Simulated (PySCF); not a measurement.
ethylene glycol cation (C2H6O2), SMILES OCCO (connectivity only; charge and spin as stated), charge +1, multiplicity 2. Atoms are numbered in the order given.

```xyz
10

O      1.2196    -0.3135     0.4727
C      0.6502     0.6686    -0.3290
C     -0.8330     0.3462    -0.4236
O     -1.2121    -0.7602     0.2878
H      2.1890    -0.2042     0.5875
H      0.8067     1.7020     0.0876
H      1.1208     0.7152    -1.3490
H     -1.4973     1.2116    -0.1221
H     -1.1855     0.2215    -1.4935
H     -0.3968    -1.1457     0.7219
```
Charge +1, spin multiplicity 2.

Geometry: PBE-D3(BJ)/def2-SVP. The geometry has at least one imaginary mode, so it is a saddle point at that level. The spin state was assumed, not searched. Other conformers were not sampled.

All values below come from PySCF with B3LYP/pcH-1.

Unrestricted Kohn–Sham, ⟨S²⟩ = 0.754. Hyperfine tensors hold the contact and dipolar terms, without spin-orbit corrections.

Computed hyperfine couplings:
```
nucleus    A(iso) (MHz)  A(iso) (G)  dipolar principal values (MHz)
---------  ------------  ----------  ------------------------------
17O no. 1         -14.4        -5.1               -54.2, 26.5, 27.7
13C no. 2         -20.5        -7.3                -6.1, -5.5, 11.7
13C no. 3         -40.1       -14.3               -14.3, -9.0, 23.3
17O no. 4         -39.9       -14.2              -158.1, 78.1, 80.0
1H no. 5          -12.8        -4.6               -12.0, -6.0, 18.0
1H no. 6          161.1        57.5                -6.4, -3.9, 10.3
1H no. 7          150.3        53.6                -6.4, -3.9, 10.3
1H no. 8          303.7       108.4               -11.1, -7.3, 18.4
1H no. 9          323.2       115.3               -11.2, -7.5, 18.7
1H no. 10         -35.7       -12.7              -29.7, -15.6, 45.3
```

**Question.** And the g tensor (effective nuclear charges for spin-orbit coupling, GIAO)? (The exact figures need the calculation; the answer reports its results.)

**Answer.** principal values 2.0021, 2.0081, 2.0123; isotropic 2.0075.
